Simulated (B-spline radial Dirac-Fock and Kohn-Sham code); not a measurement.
## Dipole and non-dipole photoemission parameters of Ts 6s

System: the Ts atom in the configuration [Rn] 5f14 6d10 7s2 7p5 (predicted ground configuration); threshold 213.8 eV (orbital energy of the model). Method: Dirac-Hartree-Slater photoionisation with a Latter tail; cross sections with all multipoles, angular parameters from the dipole term and its interference with E2. Computed with a radial B-spline solver.

```csv
hν (eV),σ (kb),β,γ
300,101,-0.360,0.066
342,74.2,-0.443,0.011
400,52.6,-0.509,-0.036
532,29.1,-0.542,-0.055
1000,9.05,-0.303,0.180
1460,4.74,-0.034,0.464
1740,3.52,0.086,0.599
1840,3.21,0.124,0.641
2000,2.80,0.183,0.702
2780,1.63,0.416,0.939
2910,1.51,0.446,0.968
4460,0.744,0.700,1.141
4610,0.704,0.718,1.146
5120,0.592,0.773,1.155
5270,0.564,0.788,1.156
5570,0.515,0.817,1.155
5600,?,?,?
5830,0.478,0.841,1.152
6000,0.455,0.855,1.149
7170,0.340,0.943,1.112
8047.8,0.280,0.996,1.069
12200,0.137,1.159,0.776
12600,0.129,1.170,0.746
15000,0.0950,1.226,0.575
```

Q: Give the values at 5600 eV.

A: σ = 0.510 kb, β = 0.820, γ = 1.155.
